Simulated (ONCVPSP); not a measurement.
Pa, ONCV: configuration errors across variants

protactinium (Pa), optimised norm-conserving Vanderbilt (ONCV), made with ONCVPSP 4.0.1 (PBE, scalar-relativistic). Core [Xe] 4f14 5d10, reference 5f2 6s2 6p6 6d1 (charge +2). Waves: 6s: rc 2.65 bohr, ncon 3, nbas 6, qcut 4.9 1/bohr, 2 projectors, debl 3.1 Ha; 6p: rc 2.65 bohr, ncon 3, nbas 7, qcut 5.5 1/bohr, 2 projectors, debl 3.6 Ha; 6d: rc 3.70 bohr, ncon 4, nbas 9, qcut 3.5 1/bohr, 1 projector; 5f: rc 1.30 bohr, ncon 4, nbas 7, qcut 7.3 1/bohr, 2 projectors, debl 1.5 Ha. Local part: polynomial inside 1.05 bohr (lpopt 5, dvloc0 -1 Ha). Core correction: Teter function, fcfact 5, rcfact 1.35.

In the s channel the program set the typed energies aside and used -2.151, 0.050 Ha.

All-electron excitation energies from the reference (eV): (1) 5f2 6s2 6p6 6d1 7s2 -18.414; (2) 5f2 6s2 6p6 6d1 7s1 -11.825; (3) 5f2 6s2 6p6 6d0 17.887; (4) 5f2 6s2 6p6 6d1.5 7s1.5 -17.500.

2 further variants failed, have other tests or too few solved ones, and are left out.

A true bound ghost makes a file unfit for plane-wave use even where its test errors are small: the radial tests pick states by their node count and pass the ghost by.

Errors AE − PS in meV (a dash: test not solved or not reliable):

| change | (1) | (2) | (3) | (4) | bound ghosts | GHOST(+) flags above zero |
| --- | --- | --- | --- | --- | --- | --- |
| base | +11 | +8.1 | -6.0 | +13 | s, p, d | s, f |
| p: rc 3.5 | +14 | +9.1 | -3.4 | +15 | s, p, d | s, f |
| d: qcut 3 | +6.2 | +6.1 | +13 | +9.7 | s, p, d | s, f |
| s: ncon 5, nbas 8 | +7.4 | +5.4 | -6.0 | +9.0 | s, p, d | s, f |
| d: rc 5.22 | -15 | +0.5 | +82 | +6.6 | s, p, d | s, f |
| local potential polynomial inside 0.85 bohr (lpopt 5, dvloc0 0 Ha) | +22 | +14 | -5.6 | +20 | s, p, d | s |
| s: qcut 6; p: qcut 6.8; d: qcut 4.3; f: qcut 9 | +9.9 | +6.6 | -17 | +11 | s, p, d | none |
| core correction Teter function, fcfact 5, rcfact 1.08 | +14 | +9.1 | -2.7 | +15 | s, p, d | s, f |

Question: Give the same row for: p: debl 5.6.

Answer: +11, +8.1, -5.7, +13; bound ghosts: s, p, d; GHOST(+) flags above zero: s, f.

Cost: 8 timed runs behind this took 5.3 to 5.8 s of wall time each (median 5.5 s), on one thread (processor not recorded).
